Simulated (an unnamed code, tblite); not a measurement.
Cost and result up the ladder for NbS(OiPr)3 (C₉H₂₁NbO₃S) (35 atoms). Charge 0, multiplicity 1. Geometry: PBE-D4/def2-SVP.

```xyz
35

Nb   -0.104    0.348   -0.024
S     0.789   -1.650   -0.085
O    -0.625    0.854   -1.769
C    -0.736    0.427   -3.130
C    -1.666   -0.782   -3.217
C     0.654    0.153   -3.699
H    -1.195    1.282   -3.677
H    -1.232   -1.638   -2.659
H    -1.815   -1.089   -4.272
H    -2.658   -0.545   -2.782
H     1.296    1.052   -3.612
H     1.136   -0.678   -3.144
H     0.592   -0.127   -4.770
O     1.161    1.581    0.647
C     2.469    1.734    1.206
C     3.521    1.326    0.177
C     2.569    0.944    2.509
H     2.575    2.821    1.428
H     3.409    0.251   -0.076
H     4.543    1.490    0.574
H     3.409    1.919   -0.752
H     1.781    1.262    3.221
H     2.444   -0.140    2.307
H     3.555    1.101    2.990
O    -1.617    0.309    1.107
C    -2.434   -0.506    1.951
C    -1.602   -1.039    3.115
C    -3.084   -1.614    1.124
H    -3.228    0.169    2.346
H    -0.791   -1.695    2.735
H    -2.232   -1.627    3.813
H    -1.142   -0.204    3.681
H    -3.669   -1.185    0.287
H    -2.304   -2.282    0.702
H    -3.768   -2.222    1.750
```

The unnamed code on 2 threads of AMD EPYC 7R13 on a shared host and a share (18 GiB) of an NVIDIA H100 80GB HBM3; xTB runs through tblite. Times are rough, summed over both states, and most runs start from the orbitals of an earlier one. PBE0-D4/def2-TZVP serves as the yardstick here, not as an exact answer. The other state is a triplet.

In the def2 sets Nb takes a core potential; there is no spin–orbit coupling. The xTB rows come from tblite. Single mean-field runs in def2-TZVP are fitted with def2-universal-jkfit.

xTB has no spin-polarisation term.

```csv
level,functions,wall time,vertical triplet (eV),difference from PBE0-D4/def2-TZVP (eV)
GFN2-xTB,87,-,3.36,-0.10
GFN1-xTB,108,-,2.59,-0.88
PBE0-D4/def2-TZVP (with forces),575,17 s,3.46,0.00
PBE-D4/def2-TZVP (with forces),575,21 s,3.71,0.25
r2SCAN-D4/def2-TZVP,575,24 s,3.66,0.20
```
